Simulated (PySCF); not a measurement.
Job file and geometry (Å, from GFN2-xTB) of an NMR shielding run on `CC[C@H](C)CBr`, C5H11Br, GIAO PBE0/pcSseg-1 NMR shielding, non-relativistic, gas phase (PySCF 2.14.0, density-fitted response routines); density fitting, a coarse starting grid and PySCF grid level 2 are the driver's defaults:

```
$ OMP_NUM_THREADS=1 python probes_run.py task.json out

{"job": {"kind": "nmr", "xc": "PBE0", "basis": "pcSseg-1"}, "charge": 0, "multiplicity": 1}
C      1.999110    -0.577664    -0.037716
C      0.760775     0.004933    -0.707858
C     -0.359863     0.350561     0.278189
C     -0.940621    -0.895613     0.946463
C     -1.496199     1.076620    -0.430797
Br    -0.961153     2.836302    -1.087582
H      1.791579    -1.549499     0.402586
H      2.792470    -0.702483    -0.770846
H      2.358919     0.087755     0.744110
H      1.054000     0.915119    -1.236291
H      0.380360    -0.702448    -1.449641
H      0.047025     1.009391     1.054087
H     -0.180066    -1.403492     1.531801
H     -1.756455    -0.627425     1.614811
H     -1.321668    -1.587253     0.197447
H     -2.333372     1.258354     0.242375
H     -1.841841     0.518872    -1.301049
```

Q: What does the program print?

A: 
```
coarse grid: 60424 points
cycle   1  E = -2770.4313036156  dE = -8.326e-01  |g| = 7.590e-01  |ddm| = 3.503e+00
cycle   2  E = -2770.4302537784  dE =  1.050e-03  |g| = 5.072e-01  |ddm| = 6.727e-01
cycle   3  E = -2770.4708098723  dE = -4.056e-02  |g| = 1.449e-01  |ddm| = 4.738e-01
cycle   4  E = -2770.4759627380  dE = -5.153e-03  |g| = 2.192e-02  |ddm| = 1.511e-01
cycle   5  E = -2770.4760487773  dE = -8.604e-05  |g| = 5.479e-03  |ddm| = 2.236e-02
cycle   6  E = -2770.4760556907  dE = -6.913e-06  |g| = 1.212e-03  |ddm| = 5.435e-03
final grid: 128208 points
cycle   7  E = -2770.4760125141  dE =  1.488e-07  |g| = 1.613e-03  |ddm| = 3.370e-03
cycle   8  E = -2770.4760118213  dE =  6.928e-07  |g| = 2.311e-03  |ddm| = 3.399e-03
cycle   9  E = -2770.4760131238  dE = -1.303e-06  |g| = 1.298e-04  |ddm| = 2.109e-03
cycle  10  E = -2770.4760131284  dE = -4.615e-09  |g| = 1.648e-05  |ddm| = 1.391e-04
cycle  11  E = -2770.4760131285  dE = -4.820e-11  |g| = 2.656e-06  |ddm| = 1.461e-05
converged SCF energy = -2770.4760131285

GIAO shielding tensors (ppm)
atom      isotropic    diamagn.    paramagn.     s11        s22        s33       span
  0 C      172.564     246.368     -73.804    159.281    170.795    187.616     28.334
  1 C      156.084     247.993     -91.909    140.000    156.616    171.636     31.636
  2 C      143.586     246.662    -103.075    133.178    143.537    154.044     20.866
  3 C      166.994     247.854     -80.860    151.406    161.172    188.404     36.998
  4 C      133.737     245.624    -111.887     94.860    142.393    163.959     69.100
  5 Br    2360.443    3122.412    -761.969   1873.922   2189.647   3017.760   1143.838
  6 H       30.573      30.300       0.273     25.438     29.862     36.418     10.980
  7 H       30.444      28.332       2.112     25.507     27.673     38.153     12.646
  8 H       31.038      29.917       1.121     26.555     29.101     37.457     10.902
  9 H       29.241      31.084      -1.843     21.945     31.124     34.654     12.710
 10 H       31.115      32.127      -1.012     26.806     30.650     35.888      9.082
 11 H       30.357      32.473      -2.116     26.587     30.814     33.672      7.086
 12 H       30.170      30.946      -0.776     24.624     29.288     36.599     11.975
 13 H       30.767      30.297       0.470     25.988     28.668     37.647     11.660
 14 H       31.332      30.919       0.413     27.845     28.652     37.499      9.654
 15 H       28.177      29.542      -1.365     20.202     29.386     34.942     14.740
 16 H       28.655      29.674      -1.019     22.422     28.923     34.621     12.199
```

Relativistic effects, spin–orbit coupling among them, are left out; they matter for Br and for the light atoms bonded to it.

Size and cost of the density-fitted run: 181 basis functions, 25 s wall time on 1 thread of an Intel Xeon 6975P-C, shared host; peak memory 0.82 GiB.
